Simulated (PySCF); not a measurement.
Level of theory: PBE-D3(BJ)/def2-TZVP // B3LYP-D3(BJ)/def2-TZVP (PySCF). Isolated molecules, 0 K electronic values unless said otherwise. One relaxed conformer stands for a flexible species; it need not be the lowest. 

Reference species (SMILES): `BCBB` (neutral, multiplicity 1).

The HOMO is -6.85 eV and the LUMO is -2.89 eV. The HOMO–LUMO gap is 3.96 eV.

Changed species: `BC(B)B`.

Q: Give the shifts of the HOMO, LUMO and HOMO–LUMO gap.

A: the HOMO falls by 1.11 eV, to -7.96 eV; the LUMO rises by 0.07 eV, to -2.82 eV; the HOMO–LUMO gap increases by 1.18 eV, to 5.14 eV.
